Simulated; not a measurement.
Total energies of Cu(CNMe)Cl (C2H3ClCuN) from the program at r2SCAN-D4/def2-TZVP, gas phase (1 Eh = 27.2114 eV = 2625.5 kJ/mol). The reference geometry is relaxed at r2SCAN-D4/def2-SVP.

```csv
state,geometry,energy (Eh)
charge 0 singlet,reference,-2233.50218
charge 1 doublet,reference,-2233.16839
free Cu atom (doublet),–,-1640.46806
free C atom (triplet),–,-37.83292
free N atom (quartet),–,-54.58101
free H atom (doublet),–,-0.49993
free Cl atom (doublet),–,-460.11688
```

Problem. Work out the vertical ionisation energy to the doublet.

Solution. E(charge 1 doublet) − E(charge 0 singlet) = -2233.16839 − (-2233.50218) = 0.33379 Eh = 9.08 eV. For comparison, −ε of the highest occupied level is 5.99 eV at this level, 3.09 eV less.

Problem. What is the binding energy per atom against free atoms?

Solution. Atoms: 1 × (-1640.46806) + 2 × (-37.83292) + 1 × (-54.58101) + 3 × (-0.49993) + 1 × (-460.11688) = -2232.33158 Eh. Binding: -2232.33158 − (-2233.50218) = 1.17060 Eh = 31.85 eV, or 3.98 eV for each of 8 atoms (no zero-point energy, no counterpoise term).

Cost: of two timed runs behind this (r2SCAN-D4/def2-TZVP single point; inputs of 8 atoms), the shorter took 4.5 s of wall time and the longer 2 min, on 4 threads of Arm Neoverse V1. The hosts were shared with other jobs. The program was a development build.
